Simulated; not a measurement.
All-electron atom: Sb3+ in [Kr] 4d10 5s1.5 4f0.5 (fractional occupations, a model configuration). Calculated with a radial shooting solver on a logarithmic mesh with Libxc functionals: Dirac Kohn-Sham, XLYP, spin-unpolarised, spherical densities, point nucleus; open shells fill j = l - 1/2 first.

Normalised radial functions P(r) = r R(r) (large component), r in bohr:

r	4d5/2	4f5/2
0.001786	0.0000	0.0000
0.002402	0.0000	0.0000
0.003255	0.0001	0.0000
0.004377	0.0001	0.0000
0.005931	0.0003	0.0000
0.007975	0.0007	0.0000
0.01081	0.0017	0.0000
0.01453	0.0039	0.0000
0.01969	0.0089	0.0000
0.02648	0.0193	0.0000
0.03588	0.0410	0.0001
0.04824	0.0815	0.0004
0.06538	0.1546	0.0011
0.0879	0.2652	0.0027
0.1191	0.4110	0.0068
0.1602	0.5396	0.0151
0.2171	0.5617	0.0315
0.2919	0.3682	0.0585
0.3955	-0.0824	0.0993
0.5318	-0.6272	0.1496
0.7207	-1.0188	0.2063
0.969	-1.0423	0.2616
1.313	-0.7647	0.3255
1.766	-0.4165	0.4026
2.393	-0.1552	0.4835
3.217	-0.0376	0.5166
4.36	-0.0047	0.4418
5.862	-0.0003	0.2729
7.945	0.0000	0.1029
10.68	0.0000	0.0199

4d5/2: eigenvalue -64.144 eV, 1 radial node at r = 0.377 bohr, <r> = 1.02 bohr, 90 % of the charge inside 1.57 bohr. 4f5/2: eigenvalue -11.845 eV, 0 radial nodes, <r> = 3.56 bohr, 90 % of the charge inside 5.63 bohr.

Time and hardware: the calculation behind this took 0.23 s on one thread (processor not recorded).
